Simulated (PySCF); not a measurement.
## Assignment exercise: C₇H₁₃NSi

Bonds (- single, = double, # triple, : aromatic): C1=C2, C2-Si3, Si3-N4, N4=C5, C5-C6, C2-C7, C7-C8, C8-C9, C9-C7. C1 carries H10, H11; Si3 carries H12, H13; C5 carries H14; C6 carries H15, H16, H17; C7 carries H18; C8 carries H19, H20; C9 carries H21, H22. Stereochemistry as in C=C([SiH2]/N=C/C)C1CC1. H19, H21 are cis to C2 on the ring; H11 is cis to Si3; H20, H22 are trans to C2 on the ring; H10 is trans to Si3.

PySCF calculation with geometry from PBE0-D3(BJ)/def2-SVP and σ from GIAO-PBE0/pcSseg-1; non-relativistic Hamiltonian, one conformer, isolated molecule, rapidly exchanging positions averaged.

Shifts are taken against calculated references (same method and geometry level): $^{13}$C, $^{1}$H against TMS.

Problem. Assign these signals to the numbered atoms. $^{13}$C{$^{1}$H} NMR (computed): δ 184.5 (CH), 153.7 (C), 137.0 (CH2), 32.2 (CH3), 23.6 (CH), 8.2 (CH2).

Solution. 
184.5 → C5, C=N carbon
153.7 → C2, fully substituted alkene carbon: as expected for a trigonal carbon in a double bond
137.0 → C1, terminal =CH2 carbon: as expected for a trigonal carbon in a double bond
32.2 → C6, methyl carbon: saturated and bonded to C and H only
23.6 → C7, three-membered-ring carbon: carbons of three-membered rings are unusually shielded
8.2 → C8/C9, three-membered-ring carbon

Problem. Assign these signals to the numbered atoms. $^{1}$H NMR (500 MHz, computed): δ 8.65 (q, 1H), 6.22 (br s, 1H), 5.93 (br s, 1H), 4.80 (s, 2H), 2.20 (d, 3H), 1.50 (m, 1H), 0.75 (m, 2H), 0.71 (m, 2H).

Solution. 
| δ (ppm) | atoms | environment | reason |
| --- | --- | --- | --- |
| 8.65 | H14 | hydrogen on a C=N carbon | – |
| 6.22 | H10 | hydrogen on a terminal =CH2 carbon | attached to an sp2 carbon and in the plane of the double bond |
| 5.93 | H11 | hydrogen on a terminal =CH2 carbon | – |
| 4.80 | H12/H13 | hydrogen on a silicon bonded to C, N | – |
| 2.20 | H15/H16/H17 | hydrogen on a methyl carbon | – |
| 1.50 | H18 | hydrogen on a three-membered-ring carbon | cyclopropane-type protons are shielded by the ring |
| 0.75 | H19/H21 | hydrogen on a three-membered-ring carbon | – |
| 0.71 | H20/H22 | hydrogen on a three-membered-ring carbon | – |

H19/H21 and H20/H22 lie closer than the usual error of such a calculation, so a measured spectrum could show them in the other order.

Shifts are as computed. Against solution values, carbons near 30 ppm lie about +2 ppm off and those near 130 ppm about +5 ppm. Of 1211 compounds with measured shifts, 218 miss one by over three times the rms of a fit or turn the order of signals round; such compounds aren't used in these exercises. Multiplicities follow the n + 1 count of equivalent neighbours, as no J values were calculated; m marks all less simple cases, F and P coupling included.

The PBE0/pcSseg-1 NMR shielding run behind this (22 atoms in its input) took 83 s of wall time on one thread of Arm Neoverse N1, with a peak memory of 1.1 GiB. The host was shared with other jobs, which can slow a run.
